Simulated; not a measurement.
C₄H₄Mo₂O₈⁻, that is Mo2(O2CH)4 with one electron more. Total charge -1; doublet. Geometry PBE-D4/def2-SVP, that of the neutral singlet; atoms count from 1.

```
atom   x (Å)   y (Å)   z (Å)
 Mo1   0.970   0.376  -0.150
 Mo2  -0.970  -0.375   0.151
  O3   0.236   2.091  -1.099
  C4  -1.034   2.183  -1.214
  H5  -1.460   3.080  -1.715
  O6  -1.836   1.288  -0.777
  O7   0.943   1.382   1.684
  C8  -0.121   1.268   2.385
  H9  -0.170   1.790   3.366
 O10  -1.129   0.580   2.006
 O11   1.836  -1.287   0.778
 C12   1.034  -2.183   1.212
 H13   1.460  -3.083   1.710
 O14  -0.236  -2.090   1.100
 O15   1.129  -0.579  -2.005
 C16   0.121  -1.268  -2.383
 H17   0.171  -1.791  -3.364
 O18  -0.943  -1.382  -1.683
```

In the def2 sets Mo takes a core potential; there is no spin–orbit coupling. The highest occupied level of the charge -1 doublet lies above zero (up to 1.37 eV). By energy differences its removal costs 0.23 eV (vertical, to the charge 0 singlet, at PBE0-D4/def2-SVP); self-interaction error and the lack of diffuse functions both raise the level.

**Question.** Estimate the Mulliken populations from the PBE0/def2-SVP orbitals of the program.

**Answer.** 
| atom | charge (e) | spin (α − β) | d electrons |
| --- | --- | --- | --- |
| Mo1 | 0.39 | 0.56 | 4.77 |
| Mo2 | 0.39 | 0.56 | 4.77 |
| O3 | -0.40 | 0.01 | – |
| C4 | 0.37 | -0.06 | – |
| H5 | -0.01 | 0.00 | – |
| O6 | -0.40 | 0.01 | – |
| O7 | -0.40 | 0.01 | – |
| C8 | 0.37 | -0.06 | – |
| H9 | -0.01 | 0.00 | – |
| O10 | -0.40 | 0.01 | – |
| O11 | -0.40 | 0.01 | – |
| C12 | 0.37 | -0.06 | – |
| H13 | -0.01 | 0.00 | – |
| O14 | -0.40 | 0.01 | – |
| O15 | -0.40 | 0.01 | – |
| C16 | 0.37 | -0.06 | – |
| H17 | -0.01 | 0.00 | – |
| O18 | -0.40 | 0.01 | – |
Mulliken values and Mayer orders depend strongly on the basis.

**Question.** Where does the spin sit?

**Answer.** Summed by element: Mo 1.13, O 0.10, C -0.24, H 0.01, of 1 unpaired in all. Largest on single atoms: Mo2 0.56, Mo1 0.56, C16 -0.06.

**Question.** And the Mayer bond orders between bonded heavy atoms (over 0.3)?

**Answer.** Mo1–Mo2 3.09 (2.10 Å); Mo1–O3 0.55 (2.09 Å); Mo1–O7 0.55 (2.09 Å); Mo1–O11 0.55 (2.09 Å); Mo1–O15 0.55 (2.09 Å); Mo2–O6 0.55 (2.09 Å); Mo2–O10 0.55 (2.09 Å); Mo2–O14 0.55 (2.09 Å); Mo2–O18 0.55 (2.09 Å); O3–C4 1.44 (1.28 Å); C4–O6 1.44 (1.28 Å); O7–C8 1.44 (1.28 Å); C8–O10 1.44 (1.28 Å); O11–C12 1.44 (1.28 Å); C12–O14 1.44 (1.28 Å); O15–C16 1.44 (1.28 Å); C16–O18 1.44 (1.28 Å).
